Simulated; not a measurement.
CH₃Mg, charge +1, singlet, at a GFN2-xTB geometry (such geometries of metal compounds can be far from the true shape). Base run: PBE0/6-31G*.

The input:
Input:
```yaml
crystal:
  periodic: [false, false, false]
  atoms:
    - {symbol: Mg, position_ang: [-0.66340694, -0.39668681, -0.52537335]}
    - {symbol: C, position_ang: [0.81021333, 0.48447027, 0.64163406]}
    - {symbol: H, position_ang: [1.31116875, -0.33067603, 1.18338454]}
    - {symbol: H, position_ang: [0.29824984, 1.18120060, 1.32087899]}
    - {symbol: H, position_ang: [1.49018477, 1.00289557, -0.04958766]}
basis:
  gaussian:
    orbitals: 6-31G*
hamiltonian:
  xc: pbe0
total_charge: 1
```

The base run was repeated with changes; each row names its change, and settings that it needs were set with it.

| change | ΔE vs base (eV) | <S^2> |
|---|---|---|
| base | 0.00 | 0.000 |
| charge = 3; multiplicity = 1 | ___ | 0.000 |
| charge = 0; multiplicity = 2; reference = restricted open-shell | -6.54 | 0.750 |
| charge = 2; multiplicity = 4 | 23.62 | 3.753 |
| charge = 2; multiplicity = 2; reference = restricted open-shell | ___ | 0.750 |
| charge = 1; multiplicity = 3 | 2.38 | 2.003 |
| charge = 0; multiplicity = 2 | -6.56 | 0.755 |
| reference = unrestricted | 0.00 | 0.000 |
| charge = 2; multiplicity = 2 | ___ | ___ |
| charge = 1; multiplicity = 5 | 13.79 | 6.003 |
| charge = 2; multiplicity = 4; reference = restricted open-shell | 23.67 | 3.750 |

Problem. What belongs in the gaps?

Solution. 
- charge = 3; multiplicity = 1, ΔE vs base (eV): 40.57
- charge = 2; multiplicity = 2; reference = restricted open-shell, ΔE vs base (eV): 15.28
- charge = 2; multiplicity = 2, ΔE vs base (eV): 15.26
- charge = 2; multiplicity = 2, <S^2>: 0.752

All states are at the same geometry, so the differences are vertical. Another spin state of an ion may lie lower. Anions depend strongly on diffuse functions, and one that lies above the neutral species isn't bound at this level. A row whose <S^2> is well above S(S+1) is a mixture of spin states.
